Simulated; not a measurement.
Isolated molecules relaxed with PBE0-D4/def2-TZVP; ΔE leaves out vibrations. CBS: MP2 limit from def2 TZ/QZ plus the TZ coupled-cluster correction, frozen cores. This one scheme is used for every species. Functionals use def2-TZVPP. For Br, Ge outer-core shells are correlated without core-valence functions, which leaves a few kJ/mol of doubt a bond. Scalar relativity is left out up to krypton.

Consider the ligand exchange at a Ge–C bond: `[F][GeH2][C](F)(F)F` + HBr → `[F][GeH2][Br]` + trifluoromethane.

```tsv
species	PBE0 energy (Eh)
`[F][GeH2][C](F)(F)F`	-2515.22523
HBr	-2574.45886
`[F][GeH2][Br]`	-4751.66889
`FC(F)F`	-338.06616
```

**Question.** Work out ΔE.

**Answer.** ΔE = (-4751.66889) + (-338.06616) − (-2515.22523) − (-2574.45886) = -0.05096 Eh = -133.8 kJ/mol. CCSD(T)/CBS gives -130.4 kJ/mol.

Largest T1 diagnostic among the species: 0.013.

In def2-TZVPP, CCSD(T) changes the Hartree–Fock value by +25.3 kJ/mol (the triples alone add +2.6 kJ/mol) and MP2 changes it by +18.3 kJ/mol. Leaving LDA and LC-ωPBE aside and taking each functional with its dispersion term where it has one, the values, not all of them listed here, spread over 20.0 kJ/mol, from BHLYP-D4 to BLYP-D4. LDA lies +7.0 kJ/mol from PBE without D4. From PBE to PBE0 (25 % exact exchange), in def2-TZVPP and without D4, ΔE moves by −9.4 kJ/mol.

Wall-clock times of runs on species here (2 to 8 atoms): LC-wPBE/def2-TZVPP single point (2 runs), 0.55 to 0.7 s each; PBE0-D4/def2-TZVP vibrational analysis (4 runs), 3.5 s to 2.3 min each. They ran on 2 to 4 threads of various AMD EPYC and Arm Neoverse processors (where recorded). Some hosts were shared with other jobs. The program was a development build.
